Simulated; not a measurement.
Reaction (substitution at a C–N bond): `C[N](C)[ZnH]` + `CC(O)(O)F` → `COC(C)(O)F` + `C[NH][ZnH]`

Gas-phase electronic energies from the program, PBE0-D4/def2-TZVP geometries. CBS: MP2 limit from def2 TZ/QZ plus the TZ coupled-cluster correction, frozen cores. DFT in def2-TZVPP. Scalar relativity is left out up to krypton. One conformer a species, not always the lowest.

```json
{"level": "r2SCAN-D4", "ΔE (kJ/mol)": "24.2", "difference from CCSD(T)/CBS": "1.4"}
{"level": "PBE0-D4", "ΔE (kJ/mol)": "25.6", "difference from CCSD(T)/CBS": "2.8"}
{"level": "ωB97X-V", "ΔE (kJ/mol)": "20.2", "difference from CCSD(T)/CBS": "-2.6"}
{"level": "B2PLYP", "ΔE (kJ/mol)": "22.9", "difference from CCSD(T)/CBS": "0.1"}
{"level": "HF/def2-TZVPP", "ΔE (kJ/mol)": "15.5", "difference from CCSD(T)/CBS": "-7.3"}
{"level": "MP2/def2-TZVPP", "ΔE (kJ/mol)": "26.5", "difference from CCSD(T)/CBS": "3.7"}
{"level": "SCS-MP2/def2-TZVPP", "ΔE (kJ/mol)": "23.1", "difference from CCSD(T)/CBS": "0.3"}
{"level": "HF/def2-QZVPP", "ΔE (kJ/mol)": "15.2", "difference from CCSD(T)/CBS": "-7.6"}
{"level": "MP2/CBS(def2)", "ΔE (kJ/mol)": "26.5", "difference from CCSD(T)/CBS": "3.7"}
{"level": "CCSD/CBS(def2)", "ΔE (kJ/mol)": "21.8", "difference from CCSD(T)/CBS": "-1.0"}
{"level": "CCSD(T)/CBS", "ΔE (kJ/mol)": "22.8", "difference from CCSD(T)/CBS": "0"}
```

Largest T1 diagnostic among the species: 0.015.

In def2-TZVPP, CCSD(T) changes the Hartree–Fock value by +7.3 kJ/mol (the triples alone add +1.0 kJ/mol) and MP2 by +11.1 kJ/mol.

Wall-clock times of runs on species here (8 to 13 atoms): PBE0-D4/def2-TZVPP single point (4 runs), 1.6 to 2.6 s each on 2 to 4 threads, plus one NVIDIA H100 GPU for one of the runs; PBE0-D4/def2-TZVP vibrational analysis (2 runs), 59 s to 2 min each on 2 to 4 threads. They ran on various AMD EPYC, Arm Neoverse and Intel Xeon processors. The hosts and some GPUs were shared with other jobs. The program was a development build.
